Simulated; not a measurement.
Reactions of CH$_{9}$BSi$_{2}$ (`CB([SiH3])[SiH3]`).

Isolated molecules relaxed with PBE0-D4/def2-TZVP; ΔE leaves out vibrations. CCSD(T)/CBS adds triple-zeta CCSD(T) − MP2 to the extrapolated MP2 energy (def2 sets, frozen cores). This one scheme is used for every species. Elements past krypton have def2 core potentials. For Ge, Hf outer-core shells are correlated without core-valence functions, which leaves a few kJ/mol of doubt a bond. Scalar relativity is left out up to krypton. Each species was taken in one conformer, which may not be the lowest.

**Question.** Order these by ΔE at CCSD(T)/CBS, lowest first. (An estimate is asked.)
A. `CB([SiH3])[SiH3]` + `[CH3][Ge][OH]` → `[CH3][Ge][O][SiH3]` + `CB[SiH3]`
B. `CB([SiH3])[SiH3]` + `N[Si]S` → `CS[Si]N` + `[SiH3]B[SiH3]`
C. `CB([SiH3])[SiH3]` + `OB(O)Cl` → `OB(Cl)O[SiH3]` + `CB[SiH3]`
D. `CB([SiH3])[SiH3]` + `B[SiH2][SiH3]` → `[SiH3]B([SiH3])[SiH3]` + `B[SiH2]C`
E. `CB([SiH3])[SiH3]` + `C[O][Zn][O][SiH3]` → `[SiH3][O][Zn][O][SiH3]` + `CB(C)[SiH3]`
F. `CB([SiH3])[SiH3]` + `[OH][Hf]([Cl])([Cl])[Cl]` → `C[O][Hf]([Cl])([Cl])[Cl]` + `[SiH3]B[SiH3]`
G. `CB([SiH3])[SiH3]` + `CNC` → `CN(C)[SiH3]` + `CB[SiH3]`
H. `CB([SiH3])[SiH3]` + `BC` → `CBB(C)[SiH3]` + SiH₄

**Answer.** E (-237.3 kJ/mol), A (-110.4 kJ/mol), C (-100.5 kJ/mol), G (-55.5 kJ/mol), H (-15.5 kJ/mol), D (+21.1 kJ/mol), B (+62.7 kJ/mol), F (+90.9 kJ/mol).

Largest T1 diagnostic: 0.016, for `C[O][Zn][O][SiH3]`.

Wall times of runs on species here (5 to 15 atoms): PBE0-D4/def2-TZVP relaxation (22 runs), 2 to 92 s each on 2 to 4 threads, plus one NVIDIA H100 GPU for 4 of the runs; PBE0-D4/def2-TZVP vibrational analysis (20 runs), 9 s to 7.9 min each on 2 to 4 threads, plus one NVIDIA H100 GPU for 3 of the runs. They ran on various AMD EPYC, Arm Neoverse and Intel Xeon processors (where recorded). Some hosts and some GPUs were shared with other jobs. The program was a development build.
